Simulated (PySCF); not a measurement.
C₂F₃O₂, charge -1, singlet, geometry from GFN2-xTB (a state made from the parent by changing its charge); DF-R2SCAN/pcseg-1 in PySCF.

Here is a job for PySCF.
```python
from pyscf import gto, scf, dft

mol = gto.M(
    atom='''
O     1.46064015   -1.26075785    0.19324123
C     1.11662273   -0.10515873    0.01193788
O     1.70559003    0.94756873   -0.16051919
C    -0.52725742    0.05945993   -0.00506733
F    -1.12424353   -0.41863818    1.11869787
F    -0.96678271    1.33724450   -0.11999282
F    -1.11631080   -0.60975015   -1.03237168
''',
    basis='pcseg-1',
    charge=-1,
    verbose=4,
)

mf = dft.RKS(mol)
mf.xc = 'r2scan'
mf.grids.atom_grid = (75, 302)
mf = mf.density_fit(auxbasis='def2-universal-jkfit')
mf.kernel()
mf.analyze()
```

What the program printed (banner, timings and long lists left out):

```
PySCF version 2.14.0

[INPUT] verbose = 4
[INPUT] num. atoms = 7
[INPUT] num. electrons = 56
[INPUT] charge = -1
[INPUT] spin (= nelec alpha-beta = 2S) = 0
[INPUT] symmetry False subgroup None
[INPUT] Mole.unit = angstrom
[INPUT] Symbol           X                Y                Z      unit          X                Y                Z       unit  Magmom
[...]
nuclear repulsion = 319.816385060299
number of shells = 21
number of NR pGTOs = 175
number of NR cGTOs = 98
basis = pcseg-1
ecp = {}

******** <class 'pyscf.df.df_jk.DFRKS'> ********
method = DFRKS
initial guess = minao
damping factor = 0
level_shift factor = 0
DIIS = <class 'pyscf.scf.diis.CDIIS'>
diis_start_cycle = 1
diis_space = 8
diis_damp = 0
SCF conv_tol = 1e-09
SCF conv_tol_grad = None
SCF max_cycles = 50
direct_scf = False
XC library pyscf.dft.libxc version 7.1.2
    S. Lehtola, C. Steigemann, M. J. T. Oliveira, and M. A. L. Marques,  SoftwareX 7, 1–5 (2018)
XC functionals = r2scan
    J. W. Furness, A. D. Kaplan, J. Ning, J. P. Perdew, and J. Sun,  J. Phys. Chem. Lett. 11, 8208–8215 (2020)
    J. W. Furness, A. D. Kaplan, J. Ning, J. P. Perdew, and J. Sun,  J. Phys. Chem. Lett. 11, 9248–9248 (2020)
    J. W. Furness, A. D. Kaplan, J. Ning, J. P. Perdew, and J. Sun,  J. Phys. Chem. Lett. 11, 8208–8215 (2020)
    J. W. Furness, A. D. Kaplan, J. Ning, J. P. Perdew, and J. Sun,  J. Phys. Chem. Lett. 11, 9248–9248 (2020)
radial grids:
    Treutler-Ahlrichs [JCP 102, 346 (1995); DOI:10.1063/1.469408] (M4) radial grids

becke partition: Becke, JCP 88, 2547 (1988); DOI:10.1063/1.454033
pruning grids: <function nwchem_prune>
grids dens level: 3
symmetrized grids: False
atomic radii adjust function: <function treutler_atomic_radii_adjust>
User specified grid scheme (75, 302)
small_rho_cutoff = 0
Set gradient conv threshold to 3.16228e-05
Initial guess from minao.
tot grids = 99192
init E= -526.783253226194
[...]
cycle= 1 E= -525.629162894504  delta_E= 1.15  |g|= 1.28  |ddm|= 2.92
[...]
cycle= 2 E= -524.421566916001  delta_E= 1.21  |g|= 2.83  |ddm|= 3.46
[...]
cycle= 3 E= -525.919939370104  delta_E= -1.5  |g|= 0.214  |ddm|= 2.75
[...]
cycle= 4 E= -525.926984663686  delta_E= -0.00705  |g|= 0.114  |ddm|= 0.298
[...]
cycle= 5 E= -525.928657316509  delta_E= -0.00167  |g|= 0.0535  |ddm|= 0.107
[...]
cycle= 6 E= -525.929123785773  delta_E= -0.000466  |g|= 0.022  |ddm|= 0.0539
[...]
cycle= 7 E= -525.929215792087  delta_E= -9.2e-05  |g|= 0.00506  |ddm|= 0.02
[...]
cycle= 8 E= -525.92922058752  delta_E= -4.8e-06  |g|= 0.000596  |ddm|= 0.00383
[...]
cycle= 9 E= -525.92922064342  delta_E= -5.59e-08  |g|= 0.000327  |ddm|= 0.000991
[...]
cycle= 10 E= -525.929220662928  delta_E= -1.95e-08  |g|= 7.36e-05  |ddm|= 0.000266
[...]
cycle= 11 E= -525.92922066365  delta_E= -7.21e-10  |g|= 3.45e-05  |ddm|= 7.83e-05
[...]
cycle= 12 E= -525.929220663876  delta_E= -2.27e-10  |g|= 2.55e-06  |ddm|= 2.47e-05
[...]
Extra cycle  E= -525.929220663878  delta_E= -2.05e-12  |g|= 2.31e-06  |ddm|= 4.18e-06
converged SCF energy = -525.929220663878
**** SCF Summaries ****
Total Energy =                        -525.929220663878368
Nuclear Repulsion Energy =             319.816385060298614
One-electron Energy =                -1375.428440553081145
Two-electron Energy =                  529.682834828904220
Two-electron Coulomb Energy =          589.141857404130974
DFT Exchange-Correlation Energy =      -59.459022575226790
HOMO-LUMO gap [eV] =                     6.230952750219130
**** MO energy ****
[...]
 ** Mulliken pop on meta-lowdin orthogonal AOs  **
 ** Mulliken pop  **
 ** Mulliken atomic charges  **
charge of    0O =     -0.60074
charge of    1C =      0.46013
charge of    2O =     -0.59632
charge of    3C =      0.66213
charge of    4F =     -0.30930
charge of    5F =     -0.30579
charge of    6F =     -0.31011

WARN: System has nonzero charge -1; the dipole moment is origin-dependent.
Location of origin: [0. 0. 0.]

Dipole moment(X, Y, Z, Debye): -4.35197,  0.49030, -0.04507
```
